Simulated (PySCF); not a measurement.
Cost against size for one kind of job: PySCF, PBE0-D3(BJ)/def2-SVP geometry optimisation, gas phase; work: geometry optimisation from a GFN2-xTB start. Hardware: one thread, Arm Neoverse V1, shared host. The host was shared with other jobs, so the times are rough.

```tsv
species (SMILES)	atoms	electrons	basis functions	SCF cycles	gradient evaluations	wall time
C[C@@H]1C=N1	9	30	81	38	6	10 s
N#CSc1ccco1	11	64	131	71	9	64 s
CC[CH2][GaH2-][AsH3+]	17	94	166	68	11	?
C[C](C)C(C)(C)C (doublet state)	22	57	173	139	24	8.7 min
[CH2]C(C)(C)C(C)C (doublet state)	22	57	173	44	7	2.6 min
```

**Question.** Estimate the withheld figures.

**Answer.** `CC[CH2][GaH2-][AsH3+]`: 2.9 min.

**Question.** With all rows, how does the wall time grow with the number of basis functions N?

**Answer.** A straight line through log(time) against log(N) has slope 4.3 between N = 81 and 173, and the rows scatter about it by a factor of about 1.7 (standard error of the fit). This is a fit to these rows, whose iteration counts differ, not the method's formal scaling.

**Question.** Which species took longest, and how many times the shortest run?

**Answer.** `C[C](C)C(C)(C)C`, at 8.7 min: about 52 times the shortest (10 s).
